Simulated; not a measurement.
Results of a calculation; reference values are marked as such.
All-electron atom: Fr15+ in [Xe] 4f14 5d4.

Code: a radial shooting solver on a logarithmic mesh with Libxc functionals. Model: scalar-relativistic Kohn-Sham, LDA (Slater exchange, Perdew-Wang correlation), spin-unpolarised, spherical densities, finite nucleus; Fermi nuclear charge, rms radius 5.6951 fm.

Energy parts (hartree):
total: -24163.8072
kinetic: 27797.3421
electron-nucleus: -59932.9947
Hartree: 8376.3269
exchange-correlation: -404.4815

Orbitals (lengths in bohr, moments of r in powers of bohr; <r^-3> diverges for s and p1/2):
1s: occ. 2; eigenvalue (hartree) -3730.907; <r> 0.01481; <1/r> 111.2
2s: occ. 2; eigenvalue (hartree) -691.3656; <r> 0.06226; <1/r> 26.19
2p: occ. 6; eigenvalue (hartree) -586.6169; <r> 0.05720; <r^-3> 37560; <1/r> 22.50
3s: occ. 2; eigenvalue (hartree) -178.4065; <r> 0.1606; <1/r> 9.692
3p: occ. 6; eigenvalue (hartree) -148.8663; <r> 0.1635; <r^-3> 8919; <1/r> 8.639
3d: occ. 10; eigenvalue (hartree) -120.9183; <r> 0.1484; <r^-3> 1040; <1/r> 8.067
4s: occ. 2; eigenvalue (hartree) -50.92470; <r> 0.3499; <1/r> 4.215
4p: occ. 6; eigenvalue (hartree) -41.22765; <r> 0.3744; <r^-3> 2283; <1/r> 3.756
4d: occ. 10; eigenvalue (hartree) -30.70250; <r> 0.3898; <r^-3> 240.0; <1/r> 3.394
4f: occ. 14; eigenvalue (hartree) -19.26841; <r> 0.3926; <r^-3> 52.04; <1/r> 3.044
5s: occ. 2; eigenvalue (hartree) -17.95423; <r> 0.7272; <1/r> 1.908
5p: occ. 6; eigenvalue (hartree) -14.89240; <r> 0.8036; <r^-3> 555.9; <1/r> 1.686
5d: occ. 4; eigenvalue (hartree) -11.38481; <r> 0.9113; <r^-3> 51.81; <1/r> 1.449
6s: occ. 0; eigenvalue (hartree) -8.82719; <r> 1.343; <1/r> 1.013
5f: occ. 0; eigenvalue (hartree) -7.87758; <r> 1.101; <r^-3> 8.866; <1/r> 1.164
6p: occ. 0; eigenvalue (hartree) -7.65773; <r> 1.477; <r^-3> 194.8; <1/r> 0.9139
6d: occ. 0; eigenvalue (hartree) -6.23814; <r> 1.679; <r^-3> 19.40; <1/r> 0.8034

The highest occupied level is 5d at -309.80 eV. The electron density at the nucleus is 4.439e+06 e/bohr^3 (large components only).

Timing: the calculation behind this took 0.19 s on one thread (processor not recorded).
